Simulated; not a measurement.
Trend from V to Db: ionisation energy by Delta-SCF between NIST ground configurations, and size. All-electron calculation, scalar-relativistic Kohn-Sham, PBE, spin-unpolarised, spherical densities, finite nucleus; Fermi nuclear charge, rms radius of each element as measured or else 0.836 A^(1/3) + 0.57 fm. Program: a radial shooting solver on a logarithmic mesh with Libxc functionals.

| species | configuration | configuration of the ion | IE (eV) | NIST (eV) | kind | -e(HOMO) (eV) | outermost | <r> outermost (bohr) | r at 0.001 e/bohr^3 (bohr) |
|---|---|---|---|---|---|---|---|---|---|
| V | [Ar] 3d3 4s2 | [Ar] 3d4 | 7.197 | 6.746 | exp. | 4.702 (4s) | 4s | 3.35 | 4.73 |
| Nb | [Kr] 4d4 5s1 | [Kr] 4d4 | 6.637 | 6.759 | exp. | 3.040 (4d) | 5s | 3.73 | 4.83 |
| Ta | [Xe] 4f14 5d3 6s2 | [Xe] 4f14 5d3 6s1 | 8.465 | 7.550 | exp. | 3.593 (5d) | 6s | 3.30 | 4.89 |
| Db | [Rn] 5f14 6d3 7s2 | [Rn] 5f14 6d2 7s2 | 6.638 | 6.8 | theory | 2.928 (6d) | 7s | 3.13 | 4.91 |

Reference values: NIST Atomic Spectra Database (exp. = measured, semi-emp. = semi-empirical, theory = theoretical value adopted there). Spin polarisation and multiplet splitting are left out, so open shells lie too high by an amount that depends on their filling. Spin-orbit splitting is averaged out at the scalar-relativistic level.

Beside tabulated values, note that spin-unpolarised runs miss the spin-polarisation part of the exchange energy of open shells, and scalar-relativistic runs lack spin-orbit coupling.

Timing: 8 timed runs behind this needed 0.06 to 0.16 s of wall time each (median 0.1 s), on one thread (processor not recorded).
